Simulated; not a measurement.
Results of a calculation; reference values are marked as such.
Q: All-electron atom: Es in [Rn] 5f11 7s2 (the NIST ground configuration). Code: a radial shooting solver on a logarithmic mesh with Libxc functionals. Model: scalar-relativistic Kohn-Sham, LDA (Slater exchange, VWN5 correlation), spin-polarised, spherical densities, point nucleus; open shells are filled with parallel spins first (spin-orbit coupling, left out, can overturn this in heavy ions); hard spherical wall at 3.5 bohr. Some entries of the table are withheld. Estimate them.

orbital  occ.  eigenvalue (hartree)  r(max) (bohr)
1s down     1             -5117.754       0.007041
1s up       1             -5117.754       0.007041
2s up       1             -984.4434        0.04290
2s down     1             -984.4425        0.04290
2p up       3             -793.1773        0.03758
2p down     3             -793.1764        0.03758
3s up       1             -253.8588         0.1221
3s down     1             -253.8447         0.1221
3p up       3             -201.7332         0.1270
3p down     3             -201.7184         0.1270
3d up       5             -161.9072         0.1042
3d down     5             -161.8952         0.1042
4s up       1             -66.96372         0.2710
4s down     1             -66.95332         0.2710
4p up       3             -50.01263         0.2938
4p down     3             -50.00299         0.2938
4d up       5             -34.85837         0.2962
4d down     5             -34.84774         0.2962
4f up       7             -19.42328         0.2534
4f down     7             -19.40853         0.2534
5s up       1             -14.99550         0.5522
5s down     1             -14.95186         0.5520
5p up       3              -9.57130         0.6189
5p down     3              -9.51750         0.6184
5d up       5              -4.41323         0.6913
5d down     5              -4.35220         0.6906
6s up       1              -1.76905          1.164
6s down     1              -1.71621          1.166
6p up       3              -0.54603          1.430
6p down     3              -0.50820          1.437
5f up       7               0.22417         0.8520
5f down     4               0.28132         0.8521
6d up       0               0.52328          1.965
6d down     0               0.54537          1.980
7s up       1               0.67405          2.407
7s down     1               0.69202          2.414
7p up       0               1.34280            (1)
7p down     0               1.36376            (2)
6f up       0                   (3)          2.467
6f down     0                   (4)          2.474

A: 
(1) 7p up r(max) (bohr): 2.600
(2) 7p down r(max) (bohr): 2.605
(3) 6f up eigenvalue (hartree): 1.60830
(4) 6f down eigenvalue (hartree): 1.62688

The run behind this needed 0.35 s (wall time) on one thread (processor not recorded).
